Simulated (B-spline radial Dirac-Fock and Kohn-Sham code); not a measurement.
Level of theory: ΔSCF Dirac-Fock with Breit, self-energy and vacuum polarisation, finite nucleus, configuration average; a radial atomic solver. The model has no electron correlation.

Q: Identify the element and charge state from the binding energies below (tabulated ground configuration; the least bound level is included).

```csv
level,binding energy (eV)
K,115863.1
L1,26494.8
L2,25768.5
L3,22316.5
M1,10425.4
M2,10129.8
M3,9216.6
```

A: Th⁷²⁺: Z = 90 with 18 electrons, [Ne] 3s2 3p6. The hydrogen-like estimate √(E/Ry) = 92.3 for the K level lies 2.3 above Z (screening lowers it, relativity raises it); the outermost level, at 9216.6 eV, fixes the charge.

Q: Identify the element and charge state from the binding energies below (tabulated ground configuration; the least bound level is included).

| level | binding energy (eV) |
| --- | --- |
| 1s | 50655.1 |
| 2p3/2 | 7662.3 |
| 4p1/2 | 703.4 |
| 4p3/2 | 668.5 |
| 4d3/2 | 535.7 |
| 4d5/2 | 529.1 |
| 4f | 382.0 |

A: Gd¹⁷⁺: Z = 64 with 47 electrons, [Kr] 4d10 4f1. The hydrogen-like estimate √(E/Ry) = 61.0 for the K level lies 3.0 below Z (screening lowers it, relativity raises it); the outermost level, at 382.0 eV, fixes the charge.

Q: An atom or ion in its tabulated ground configuration has these computed binding energies (the last is its least bound level). Which is it?

```
level  binding energy (eV)
    K              85879.5
   L1              17574.7
   L3              15009.6
   M1               6146.7
   M4               4983.4
   M5               4886.7
   N1               2981.4
```

A: Hg⁵⁰⁺: Z = 80 with 30 electrons, [Ar] 3d10 4s2. The hydrogen-like estimate √(E/Ry) = 79.4 for the K level lies 0.6 below Z (screening lowers it, relativity raises it); the outermost level, at 2981.4 eV, fixes the charge.
